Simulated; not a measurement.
Total energies of C$_{4}$H$_{12}$FInN$_{2}$ (`C[N](C)[In]([F])[N](C)C`).

Cartesian coordinates in Å:
```
C 0.579 1.367 2.077
N -0.654 0.915 1.487
C -1.779 0.994 2.386
In -0.746 -0.241 -0.136
F -2.585 -0.852 -0.462
N 0.441 -0.693 -1.674
C 1.870 -0.525 -1.657
C -0.015 -1.600 -2.699
H 0.873 0.775 2.959
H 0.488 2.412 2.408
H 1.404 1.325 1.361
H -1.953 2.035 2.695
H -1.627 0.404 3.304
H -2.689 0.633 1.903
H 2.179 0.192 -0.893
H 2.225 -0.141 -2.625
H 2.409 -1.467 -1.468
H 0.260 -1.224 -3.695
H -1.101 -1.705 -2.671
H 0.425 -2.604 -2.599
```

Charge 0, multiplicity 1. Correlated methods include outer-core shells of In, which these sets cover unevenly. In: def2 effective core potential. The structure was optimised at the PBE0-D4/def2-TZVP level. It is one conformer, not always the lowest. Basis def2-TZVPP.

RPA on PBE orbitals: Hartree–Fock energy of these orbitals -556.04670 Eh, correlation -2.63937 Eh (frozen core).

```csv
functional,energy without D4 (Eh),D4 term (kJ/mol)
B3LYP,-559.36600,-69.8
CAM-B3LYP,-559.10487,-38.1
```

Q: Give the same for LDA (SPW92), PBE, revPBE, BLYP, r2SCAN, B97M-V, PBE0, r2SCANh, r2SCAN0, HSE06 (plane-wave form), BHLYP, LC-ωPBE, ωB97X-V, ωB97M-V, B2PLYP, PBE-QIDH. (Estimate.)

A: The calculation gave: 
| functional | energy without D4 (Eh) | D4 term (kJ/mol) |
| --- | --- | --- |
| LDA (SPW92) | -555.93544 | – |
| PBE | -558.83730 | -43.8 |
| revPBE | -559.21526 | -132.2 |
| BLYP | -559.10506 | -94.4 |
| r2SCAN | -559.15689 | -11.6 |
| B97M-V | -559.23775 | – |
| PBE0 | -558.86674 | -37.4 |
| r2SCANh | -559.12448 | -12.3 |
| r2SCAN0 | -559.07838 | -13.6 |
| HSE06 (plane-wave form) | -558.84575 | -35.0 |
| BHLYP | -558.99913 | -54.4 |
| LC-ωPBE | -559.10558 | – |
| ωB97X-V | -559.15898 | – |
| ωB97M-V | -559.07585 | – |
| B2PLYP | -558.78430 | – |
| PBE-QIDH | -558.61883 | – |

B3LYP takes the VWN-RPA correlation (the form of Gaussian; ORCA's B3LYP/G). HSE06 is the plane-wave form, built on full-range PBE exchange. The double hybrids freeze the cores in their second-order part.

LC-ωPBE has ω = 0.4 bohr⁻¹.

Wall times of runs on this molecule (20 atoms): LC-wPBE/def2-TZVPP single point, 3 s; PBE0-D4/def2-TZVPP single point, 3.1 s; wB97X-V/def2-TZVPP single point, 4.5 s; wB97M-V/def2-TZVPP single point, 5.5 s; B97M-V/def2-TZVPP single point, 6 s; PBE0-D4/def2-TZVP relaxation, 54 s. They ran on one NVIDIA H100 GPU, with 4 threads of AMD EPYC 7R13. The hosts and some GPUs were shared, so the times are rough. The program was a development build.
